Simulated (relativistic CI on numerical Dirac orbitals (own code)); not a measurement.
**Sensitivity of the levels of Sg⁶⁵⁺ to α and to the nuclear radius**

Calculated at this level of theory: Dirac-Coulomb-Breit CI, orbitals from a KLI potential per configuration, derivatives by finite differences, unscaled Slater integrals, QED left out (own radial code, finite nucleus).

Configuration list (outside the closed core [Ar] 3d10): 4s2.4p6.4d5, 4s2.4p6.4d4.4f, 4s2.4p4.4d7, 4s.4p6.4d6, 4p6.4d7, 4s2.4p6.4d4.5s, 4s2.4p6.4d3.5s2, 4p6.4d5.5s2. Levels of other configurations are missing.

With x = (α/α₀)² − 1 an excitation energy changes as ω = ω₀ + qx; K = 2q/ω₀ is the relative enhancement. Terms are leading LS components, so labels can repeat. The field-shift factor is F = δν/δ⟨r²⟩ for the transition from the lowest level.

Lowest level 4s2.4p6.4d5 2D_5/2.

| Level | ω₀ (cm⁻¹) | q (cm⁻¹) | K | F (GHz/fm²) |
| --- | --- | --- | --- | --- |
| 4s2.4p6.4d5 6S_5/2 | 884095 | 1.001e+06 | 2.27 | 187 |
| 4s2.4p6.4d5 4G_7/2 | 945816 | 996300 | 2.11 | 187 |
| 4s2.4p6.4d5 4D_3/2 | 953440 | 1.001e+06 | 2.1 | 184 |
| 4s2.4p6.4d5 2H_11/2 | 959314 | 989600 | 2.06 | 193 |
| 4s2.4p6.4d5 2G_9/2 | 987949 | 996300 | 2.02 | 190 |
| 4s2.4p6.4d5 2D_5/2 | 1007789 | 1.001e+06 | 1.99 | 188 |
| 4s2.4p6.4d5 2F_7/2 | 1029246 | 999100 | 1.94 | 186 |
| 4s2.4p6.4d5 2S_1/2 | 1034568 | 1.013e+06 | 1.96 | 184 |
| 4s2.4p6.4d5 2D_3/2 | 1130191 | 1.013e+06 | 1.79 | 194 |
| 4s2.4p6.4d5 6S_5/2 | 1818875 | 2e+06 | 2.2 | 369 |
| 4s2.4p6.4d5 4D_7/2 | 1872039 | 2e+06 | 2.14 | 369 |
| 4s2.4p6.4d5 4G_11/2 | 1880132 | 1.992e+06 | 2.12 | 377 |
| 4s2.4p6.4d5 4G_9/2 | 1887642 | 1.996e+06 | 2.11 | 372 |
| 4s2.4p6.4d5 4D_1/2 | 1908998 | 2.004e+06 | 2.1 | 369 |
| 4s2.4p6.4d5 2I_13/2 | 1912893 | 1.987e+06 | 2.08 | 381 |
| 4s2.4p6.4d5 4P_3/2 | 1915962 | 2.004e+06 | 2.09 | 372 |
| 4s2.4p6.4d5 2F_5/2 | 1923408 | 2e+06 | 2.08 | 370 |
| 4s2.4p6.4d5 2H_9/2 | 1955431 | 1.998e+06 | 2.04 | 377 |
| 4s2.4p6.4d5 2G_7/2 | 1968679 | 1.997e+06 | 2.03 | 372 |
| 4s2.4p6.4d5 4F_5/2 | 1974132 | 2.003e+06 | 2.03 | 376 |
| 4s2.4p6.4d5 2D_3/2 | 1975195 | 2e+06 | 2.02 | 365 |
| 4s2.4p6.4d5 4P_1/2 | 2008434 | 2.004e+06 | 2 | 370 |
| 4s2.4p6.4d5 2G_7/2 | 2014034 | 2e+06 | 1.99 | 376 |

At this charge energies of transitions that change n are usually good to better than 1 %, and those within a shell (Δn = 0) to a few per cent.
